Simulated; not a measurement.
Process, species as SMILES: C[Si](C)(O)[SiH2] -> C[SiH](C)O[SiH2]
Each molecule is optimised on its own at B3LYP-D3(BJ)/def2-TZVP, one conformer each, not searched for the lowest.

Quantity: isomerisation energy (electronic energy difference), in kJ/mol. Correlated levels leave the core frozen unless marked. UHF or UKS for open shells. No spin-orbit coupling. Non-relativistic. Basis-set limits of correlation are two-point, X^-3; Hartree-Fock from the larger set.

CCSD(T)/CBS(cc-pV(T+d)Z,cc-pV(Q+d)Z) gives -95.0 kJ/mol.

Q: Another calculation gave -93.1 kJ/mol. Which level was it?
A. PBE-QIDH/def2-TZVPD
B. B2GP-PLYP/def2-TZVPD
C. revPBE/def2-TZVPD

A: A, PBE-QIDH/def2-TZVPD. The others give -74.8 (revPBE), -105.2 (B2GP-PLYP) kJ/mol.
